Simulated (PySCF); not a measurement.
Isomers of C6H18N2Si, mass 146.124 u with the commonest isotopes. Method used: PBE0/pcSseg-1 in PySCF (dipole) on a GFN2-xTB geometry, gas phase. One conformer each, none proved a minimum here; rigid rotors.

Question: Order these by rotational constant A, largest first.
A. `[CH3:1][CH2:2][NH:3][SiH2:4][C@@H:5]([CH3:6])[N:7]([CH3:8])[CH3:9]` with C1–C2–N3–Si4 -88°, C2–N3–Si4–C5 173°, N3–Si4–C5–C6 -170°, Si4–C5–N7–C8 -71°
B. `[CH3:1][CH2:2][N:3]([NH:4][CH3:5])[Si:6]([CH3:7])([CH3:8])[CH3:9]` with C1–C2–N3–N4 -79°, C2–N3–N4–C5 -78°
C. `[CH3:1][CH2:2][CH2:3][N:4]([CH3:5])[SiH2:6][N:7]([CH3:8])[CH3:9]` with C1–C2–C3–N4 -174°, C2–C3–N4–C5 -70°, C3–N4–Si6–N7 49°, N4–Si6–N7–C8 -161°
D. `[CH3:1][CH2:2][CH2:3][NH:4][N:5]([CH3:6])[SiH:7]([CH3:8])[CH3:9]` with C1–C2–C3–N4 174°, C2–C3–N4–N5 -179°, C3–N4–N5–C6 92°, N4–N5–Si7–C8 -41°
E. `[CH3:1][N:2]([SiH3:3])[N:4]([CH3:5])[C:6]([CH3:7])([CH3:8])[CH3:9]` with C1–N2–N4–C5 58°

Answer: D (2315 MHz), A (2065 MHz), E (1950 MHz), C (1743 MHz), B (1436 MHz).

Question: Order these by rotational constant C, smallest first.
A. `[CH3:1][CH2:2][CH2:3][NH:4][NH:5][Si:6]([CH3:7])([CH3:8])[CH3:9]` with C1–C2–C3–N4 -65°, C2–C3–N4–N5 -71°, C3–N4–N5–Si6 -96°
B. `[CH3:1][CH2:2][NH:3][SiH2:4][C@@H:5]([CH3:6])[N:7]([CH3:8])[CH3:9]` with C1–C2–N3–Si4 -88°, C2–N3–Si4–C5 173°, N3–Si4–C5–C6 -170°, Si4–C5–N7–C8 -71°
C. `[CH3:1][CH2:2][CH2:3][N:4]([CH3:5])[SiH2:6][N:7]([CH3:8])[CH3:9]` with C1–C2–C3–N4 -174°, C2–C3–N4–C5 -70°, C3–N4–Si6–N7 49°, N4–Si6–N7–C8 -161°
D. `[CH3:1][CH:2]([CH3:3])[CH2:4][N:5]([SiH3:6])[N:7]([CH3:8])[CH3:9]` with C1–C2–C4–N5 83°, C2–C4–N5–Si6 118°, C4–N5–N7–C8 129°
E. `[CH3:1][CH2:2][CH2:3][NH:4][N:5]([CH3:6])[SiH:7]([CH3:8])[CH3:9]` with C1–C2–C3–N4 174°, C2–C3–N4–N5 -179°, C3–N4–N5–C6 92°, N4–N5–Si7–C8 -41°
F. `[CH3:1][N:2]([SiH3:3])[N:4]([CH3:5])[C:6]([CH3:7])([CH3:8])[CH3:9]` with C1–N2–N4–C5 58°
G. `[CH3:1][CH2:2][N:3]([NH:4][CH3:5])[Si:6]([CH3:7])([CH3:8])[CH3:9]` with C1–C2–N3–N4 -79°, C2–N3–N4–C5 -78°

Answer: E (561.6 MHz), A (616.1 MHz), B (656.2 MHz), C (672.5 MHz), D (717.8 MHz), G (844.0 MHz), F (917.2 MHz).

Question: Order these by out-of-plane moment Σ m c² = (Ia + Ib − Ic)/2, largest first.
A. `[CH3:1][CH2:2][CH2:3][NH:4][N:5]([CH3:6])[SiH:7]([CH3:8])[CH3:9]` with C1–C2–C3–N4 174°, C2–C3–N4–N5 -179°, C3–N4–N5–C6 92°, N4–N5–Si7–C8 -41°
B. `[CH3:1][CH2:2][N:3]([NH:4][CH3:5])[Si:6]([CH3:7])([CH3:8])[CH3:9]` with C1–C2–N3–N4 -79°, C2–N3–N4–C5 -78°
C. `[CH3:1][CH2:2][NH:3][SiH2:4][C@@H:5]([CH3:6])[N:7]([CH3:8])[CH3:9]` with C1–C2–N3–Si4 -88°, C2–N3–Si4–C5 173°, N3–Si4–C5–C6 -170°, Si4–C5–N7–C8 -71°
D. `[CH3:1][CH2:2][CH2:3][N:4]([CH3:5])[SiH2:6][N:7]([CH3:8])[CH3:9]` with C1–C2–C3–N4 -174°, C2–C3–N4–C5 -70°, C3–N4–Si6–N7 49°, N4–Si6–N7–C8 -161°
E. `[CH3:1][N:2]([SiH3:3])[N:4]([CH3:5])[C:6]([CH3:7])([CH3:8])[CH3:9]` with C1–N2–N4–C5 58°
F. `[CH3:1][CH:2]([CH3:3])[CH2:4][N:5]([SiH3:6])[N:7]([CH3:8])[CH3:9]` with C1–C2–C4–N5 83°, C2–C4–N5–Si6 118°, C4–N5–N7–C8 129°
G. `[CH3:1][CH2:2][CH2:3][NH:4][NH:5][Si:6]([CH3:7])([CH3:8])[CH3:9]` with C1–C2–C3–N4 -65°, C2–C3–N4–N5 -71°, C3–N4–N5–Si6 -96°

Answer: E (118.73 u·Å²), G (104.91 u·Å²), B (103.89 u·Å²), D (80.59 u·Å²), C (71.64 u·Å²), F (66.06 u·Å²), A (48.65 u·Å²).

```
                 SMILES  point group  Ia (u·Å²)  Ib (u·Å²)  Ic (u·Å²)      κ  μa (D)  μb (D)  μc (D)
      CCCNN(C)[SiH](C)C           C1     218.35     778.88     899.93  -0.90    0.11    0.56    0.17
       CCCNN[Si](C)(C)C           C1     220.97     809.13     820.27  -0.99    0.70    0.32    0.34
     CCCN(C)[SiH2]N(C)C           C1     289.97     622.76     751.54  -0.74    0.22    0.24    0.37
     CCN(NC)[Si](C)(C)C           C1     351.89     454.68     598.80  -0.10    1.29    0.67    0.12
 CN([SiH3])N(C)C(C)(C)C           C1     259.19     529.27     550.99  -0.93    0.71    1.10    0.19
CCN[SiH2][C@@H](C)N(C)C           C1     244.76     668.66     770.13  -0.86    0.67    0.96    0.24
   CC(C)CN([SiH3])N(C)C           C1     290.52     545.64     704.03  -0.59    0.44    0.47    0.13
```

Time and hardware: 7 timed runs behind this (PBE0/pcSseg-1 NMR shielding; inputs of 27 atoms) took 49 s to 2.9 min of wall time each (median 63 s), on one thread of Arm Neoverse V1 or Intel Xeon 6975P-C (where recorded). Some hosts were shared, so the times are rough.
